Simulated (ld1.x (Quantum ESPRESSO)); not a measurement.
Po: RRKJ pseudisation with BP86, fully relativistic reference atom.

Po (Z = 84), norm-conserving RRKJ (Kleinman–Bylander form), made with ld1.x (Quantum ESPRESSO) 7.5 (BP86, fully relativistic). Core [Xe] 4f14, reference 5d10 6s2 6p2.5 (charge +1.5). Waves: 6s (bound): rc 1.65 bohr; 5d (bound): rc 1.35 bohr; 6p (bound): rc 1.90 bohr. Local part: the p channel. Core correction: Bessel-smoothed model core inside 0.95 bohr. rho0 = 0.005.

Open shells are filled in proportion to 2j + 1 (rel_dist='average').

All-electron outer shells of the reference configuration (BP86, scalar-relativistic, ld1.x):

```
shell  level (eV)  outermost node (bohr)  outermost maximum (bohr)
   5p     -119.64                   0.47                      0.83
   5d      -46.58                   0.50                      0.99
   6s      -29.55                   0.95                      1.77
   6p      -17.14                   1.10                      2.21
```

Calculated quality:

```
Cutoffs needed           : 90 Ry and 160 Ry (the cutoffs (Ry, on a coarse ladder) from which the occupation-weighted sum of valence levels, in a spherical-Bessel basis at the reference potential, stays within 10 and 1 mRy of its value at 400 Ry)
Ghost test               : no extra level below or beside the all-electron valence levels (s, d3/2, d5/2, p1/2, p3/2, f tested) (spherical-Bessel basis up to 400 Ry, 20 bohr box)
Largest excitation error : -827 meV (all-electron minus pseudo) for 5d9 6s2 6p5, out of 7 test configurations
```

The potential misses its own reference levels by up to 2.2 eV, so it is not fit for use.

Generation and tests took about 1.7 s on one core of a shared server CPU.
